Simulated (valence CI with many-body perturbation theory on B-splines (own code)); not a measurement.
**Mc32+: electric-dipole lines**

Method: valence CI with perturbative core correlation (CI+MBPT): five valence electrons over a frozen Dirac-Fock core [Xe] 4f14 5d10, a basis of 7 s, 7 p, 7 d, 7 f, 4 g, 2 h functions for each j, with the one-electron correlation potential Σ1, the two-electron term Σ2, the three-electron term Σ3, Breit, model QED; selected CI, second order for the rest, scaled by the run's own slope (own B-spline code, finite nucleus).

The last digits are not significant, and no measured levels were compared; by estimate large intervals hold to a few tenths of a per cent, small ones and those within an open d or f shell to about a per cent. Among the levels kept, up to 990 cm⁻¹ of a level comes from second order outside the variational space, and about a tenth of that is noise between levels of different J, which matters for small intervals. The start configuration was taken from a lighter ion of the sequence.

Lines 1 to 50 of 524 in falling wavelength, among levels below 293580 cm⁻¹, chosen from the strongest by gf and those to the six lowest levels. Wavelengths and rates use the calculated energies. Electric multipoles are in the length gauge, E1 and E2 with the static RPA response of the core. Weak lines are less certain than strong ones. Lines between different terms over intervals too small for the method are left out, as are lines whose strength nearly cancels. Where a level lies close to another of its J and parity, the split of strength between their lines is uncertain. The highest levels of a list are the least certain. Branching is blank where the lifetime is uncertain.

Levels are named by their leading jj configuration (3d3/2^4 stands for four electrons in 3d with j = 3/2), which in mixed levels can hold well under half, so a name can repeat and another be missing. Letters in brackets count levels of one name in rising energy.

```csv
λ vac (nm),Upper,Lower,A (s⁻¹),log gf,Branch %
418.5,(5f5/2^2 5f7/2^2 6s) J=15/2 [d],(5f5/2^2 5f7/2^3) J=15/2 [b],3.18e+02,-4.87,0.1
378.6,(5f5/2^4 6s) J=3/2,(5f5/2^4 5f7/2) J=3/2 [a],4.02e+02,-5.46,0.4
362.8,(5f5/2^2 5f7/2^2 6s) J=15/2 [b],(5f5/2^3 5f7/2^2) J=17/2 [c],2.42e+03,-4.12,2.5
348.0,(5f5/2^2 5f7/2^2 6s) J=13/2 [e],(5f5/2^2 5f7/2^3) J=15/2 [b],6.55e+02,-4.78,0.2
339.8,(5f5/2^3 5f7/2^2) J=7/2 [f],(5f5/2^3 5f7/2 6s) J=5/2 [d],1.62e+03,-4.65,2.4
296.0,(5f5/2^2 5f7/2^2 6s) J=7/2 [d],(5f5/2^2 5f7/2^3) J=9/2 [a],2.69e+03,-4.55,0.5
293.9,(5f5/2^2 5f7/2^2 6s) J=17/2 [b],(5f5/2^3 5f7/2^2) J=17/2 [c],7.13e+02,-4.78,2.6
287.6,(5f5/2^2 5f7/2^2 6s) J=13/2 [e],(5f5/2^3 5f7/2^2) J=13/2 [f],1.01e+03,-4.76,0.3
270.5,(5f5/2^4 5f7/2) J=9/2 [b],(5f5/2^4 6s) J=7/2,2.36e+02,-5.59,40.9
264.5,(5f5/2^2 5f7/2^3) J=9/2 [e],(5f5/2^3 5f7/2 6s) J=7/2 [f],1.38e+03,-4.84,1.1
256.3,(5f5/2^2 5f7/2^2 6s) J=7/2 [f],(5f5/2^3 5f7/2^2) J=9/2 [h],2.61e+03,-4.69,0.9
249.9,(5f5/2^3 5f7/2 6s) J=5/2 [c],(5f5/2^3 5f7/2^2) J=5/2 [a],2.32e+03,-4.88,0.2
249.5,(5f5/2^2 5f7/2^2 6s) J=11/2 [f],(5f5/2^3 5f7/2^2) J=9/2 [h],1.87e+03,-4.68,0.5
246.6,(5f5/2^4 6s) J=5/2,(5f5/2^4 5f7/2) J=7/2 [a],2.43e+02,-5.88,0.4
246.5,(5f5/2^2 5f7/2^2 6s) J=9/2 [e],(5f5/2^2 5f7/2^3) J=11/2 [b],1.54e+03,-4.85,0.6
246.2,(5f5/2^2 5f7/2^2 6s) J=11/2 [f],(5f5/2^3 5f7/2^2) J=13/2 [f],2.89e+03,-4.50,0.8
245.5,(5f5/2^2 5f7/2^2 6s) J=5/2 [d],(5f5/2^3 6s^2) J=5/2,3.73e+03,-4.69,0.6
242.6,(5f5/2^2 5f7/2^2 6s) J=13/2 [f],(5f5/2^3 5f7/2^2) J=13/2 [f],1.95e+03,-4.62,0.5
238.7,(5f5/2^2 5f7/2^2 6s) J=13/2 [c],(5f5/2^2 5f7/2^3) J=11/2 [a],1.64e+03,-4.71,2.4
238.5,(5f5/2^2 5f7/2^2 6s) J=11/2 [f],(5f5/2^3 5f7/2^2) J=11/2 [f],1.36e+03,-4.86,0.4
235.6,(5f5/2^3 5f7/2 6s) J=9/2 [f],(5f5/2^3 5f7/2^2) J=11/2 [e],2.03e+03,-4.77,0.7
235.4,(5f5/2^2 5f7/2^3) J=11/2 [f],(5f5/2^3 5f7/2 6s) J=11/2 [d],1.43e+03,-4.85,
235.0,(5f5/2^3 5f7/2 6s) J=3/2 [e],(5f5/2^3 5f7/2^2) J=5/2 [e],4.14e+03,-4.86,0.6
231.9,(5f5/2^2 5f7/2^3) J=11/2 [f],(5f5/2^3 5f7/2 6s) J=13/2 [c],3.22e+03,-4.51,
226.6,(5f5/2^2 5f7/2^2 6s) J=9/2 [g],(5f5/2^2 5f7/2^3) J=9/2 [b],2.57e+03,-4.70,0.5
220.5,(5f5/2^3 5f7/2^2) J=17/2 [c],(5f5/2^3 5f7/2 6s) J=15/2 [b],1.63e+03,-4.67,36.4
218.5,(5f5/2^2 5f7/2^2 6s) J=11/2 [g],(5f5/2^3 5f7/2^2) J=9/2 [h],4.92e+03,-4.37,0.7
216.2,(5f5/2^2 5f7/2^2 6s) J=9/2 [f],(5f5/2^2 5f7/2^3) J=11/2 [b],2.34e+03,-4.79,1.4
215.3,(5f5/2^2 5f7/2^2 6s) J=13/2 [e],(5f5/2^2 5f7/2^3) J=11/2 [b],1.38e+03,-4.87,0.4
214.1,(5f5/2^2 5f7/2^2 6s) J=13/2 [c],(5f5/2^3 5f7/2^2) J=13/2 [e],1.64e+03,-4.80,2.4
212.7,(5f5/2^2 5f7/2^2 6s) J=1/2 [a],(5f5/2^3 5f7/2^2) J=3/2 [d],1.10e+04,-4.83,3.5
210.6,(5f5/2^2 5f7/2^2 6s) J=7/2 [c],(5f5/2^3 5f7/2^2) J=9/2 [f],3.52e+03,-4.73,1.0
209.6,(5f5/2^3 5f7/2 6s) J=5/2 [b],(5f5/2^4 5f7/2) J=3/2 [b],7.64e+03,-4.52,12.9
207.7,(5f5/2^2 5f7/2^3) J=13/2 [c],(5f5/2^3 5f7/2 6s) J=13/2 [c],1.65e+03,-4.83,3.7
201.1,(5f5/2^2 5f7/2^2 6s) J=15/2 [c],(5f5/2^3 5f7/2^2) J=13/2 [e],1.40e+03,-4.87,0.6
195.7,(5f5/2^2 5f7/2^2 6s) J=13/2 [d],(5f5/2^2 5f7/2^3) J=11/2 [a],5.00e+03,-4.40,1.1
194.9,(5f5/2^2 5f7/2^2 6s) J=11/2 [d],(5f5/2^2 5f7/2^3) J=11/2 [a],2.15e+03,-4.83,1.3
191.2,(5f5/2^2 5f7/2^2 6s) J=11/2 [f],(5f5/2^2 5f7/2^3) J=11/2 [b],2.96e+03,-4.71,0.8
190.9,(5f5/2^2 5f7/2^3) J=9/2 [e],(5f5/2^3 5f7/2 6s) J=7/2 [e],3.45e+03,-4.72,2.6
189.1,(5f5/2^2 5f7/2^3) J=9/2 [b],(5f5/2^3 5f7/2 6s) J=9/2 [c],3.15e+03,-4.77,9.7
189.0,(5f5/2^2 5f7/2^2 6s) J=9/2 [d],(5f5/2^3 5f7/2^2) J=9/2 [f],2.83e+03,-4.82,0.6
187.8,(5f5/2^2 5f7/2^2 6s) J=5/2 [b],(5f5/2^3 5f7/2^2) J=7/2 [e],4.59e+03,-4.84,2.1
186.2,(5f5/2^3 5f7/2 6s) J=11/2 [e],(5f5/2^3 5f7/2^2) J=9/2 [d],2.24e+03,-4.85,1.0
185.7,(5f5/2^3 5f7/2 6s) J=9/2 [a],(5f5/2^4 5f7/2) J=11/2 [a],5.81e+03,-4.52,28.7
183.8,(5f5/2^2 5f7/2^3) J=7/2 [e],(5f5/2^3 5f7/2 6s) J=9/2 [e],4.59e+03,-4.73,10.2
183.6,(5f5/2^2 5f7/2^2 6s) J=5/2 [c],(5f5/2^3 5f7/2^2) J=3/2 [d],4.74e+03,-4.84,1.6
182.2,(5f5/2^3 5f7/2 6s) J=5/2 [f],(5f5/2^3 5f7/2^2) J=7/2 [c],6.23e+03,-4.73,1.5
181.6,(5f5/2^3 5f7/2 6s) J=9/2 [e],(5f5/2^4 5f7/2) J=7/2 [c],2.99e+03,-4.83,2.8
180.9,(5f5/2^2 5f7/2^2 6s) J=7/2 [d],(5f5/2^3 5f7/2^2) J=9/2 [f],3.41e+03,-4.87,0.6
178.6,(5f5/2^2 5f7/2^2 6s) J=11/2 [g],(5f5/2^3 5f7/2^2) J=9/2 [g],6.62e+03,-4.42,1.0
```

(1) How does gf follow from A for the line at 186.2 nm?

## Answers

(1) gf = 1.4992 × (2J+1)_upper × A / σ², with σ = 53707 cm⁻¹ and 2J+1 = 12: gf = 1.40e-05.

Timing: the run behind this took 21 min (wall time) on one thread of Intel Xeon at 2.3 GHz. The host was shared, so the time is rough.
